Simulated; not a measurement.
Program: an electronic-structure code. Geometries: PBE0-D4/def2-TZVP. ΔE: electronic, gas phase. CCSD(T)/CBS adds triple-zeta CCSD(T) − MP2 to the extrapolated MP2 energy (def2 sets, frozen cores). This one scheme is used for every species. Functionals use def2-TZVPP. One conformer a species, not always the lowest.

`OC(O)(F)[SiH3]` → `OC(O)F` + `[SiH2]`  (silylene formation by 1,1-elimination)

CCSD(T)/CBS gives +48.3 kcal/mol.

(1) Another level gave +46.1 kcal/mol. Which?
A. MP2/def2-TZVPP
B. PBE0/def2-TZVPP
C. HF/def2-TZVPP
D. CCSD(T)/def2-TZVPP

Largest T1 diagnostic among the species: 0.014.

Answers

(1) D. CCSD(T)/def2-TZVPP 46.1, MP2/def2-TZVPP 50.3, PBE0 49.0, HF/def2-TZVPP 41.3 kcal/mol.

The D4 term adds +3.1 kcal/mol with B3LYP and +1.7 kcal/mol with PBE0; it sums over pairs of atoms, weighted by their polarisabilities, and B3LYP, whose exchange is more repulsive, gets the larger term. In def2-TZVPP, CCSD(T) changes the Hartree–Fock value by +4.8 kcal/mol (the triples alone add +1.5 kcal/mol) and MP2 changes it by +9.0 kcal/mol.

B3LYP here is the variant with VWN-RPA as its local correlation; programs differ in this.

CCSD(T)/CBS has its own doubt, a few kJ/mol and more with outer-core shells, so smaller differences from it don't rank the levels.

Wall-clock times of runs on species here (3 to 10 atoms): PBE0-D4/def2-TZVPP single point (3 runs), 0.25 to 2.2 s each; CCSD(T)/def2-TZVPP single point (3 runs), 0.35 s to 1.8 min each. They ran on 2 to 4 threads of Arm Neoverse V1 or Arm Neoverse V2 (where recorded). Some hosts were shared, and the program was a development build.
